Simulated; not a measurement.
Results of a calculation; reference values are marked as such.
Exchange energies: the exact (Fock) value of the Kohn-Sham orbitals and density-functional approximations, as 100 (|E| - |E exact|)/|E exact|, negative where the magnitude is too small. Species: Ga19+ [Ne] 3s2; Yb+ [Xe] 4f14 6s1; Be+ [He] 2s1; Ac+ [Rn] 7s2. Level of theory: non-relativistic Kohn-Sham, r2SCAN, spin-polarised, spherical densities, point nucleus; meta-GGA in the generalised Kohn-Sham scheme (a radial shooting solver on a logarithmic mesh with Libxc functionals). Every spin shell is full or empty, so the densities are truly spherical. Functionals are evaluated on that one density, not self-consistently.

functional	Ga19+	Yb+	Be+	Ac+
exact (hartree)	-51.4916	-275.801	-2.50280	-408.210
LDA	-7.79	-3.81	-13.46	-3.68
B88	-0.03	+0.33	-0.29	+0.02
AM05	-6.80	-3.59	-10.47	-3.50
EV93	+1.07	-0.21	+4.54	-0.59
APBE	+0.51	+0.53	+0.30	+0.18
TPSS	+0.10	-0.14	+0.37	-0.50
revTPSS	-0.65	-0.67	+0.26	-0.94
r2SCAN	-0.14	+0.04	-0.02	-0.24
MVS	-0.45	+0.25	-0.07	+0.02

Timing: 4 timed runs behind this took 0.15 to 0.44 s of wall time each, on one thread (processor not recorded).
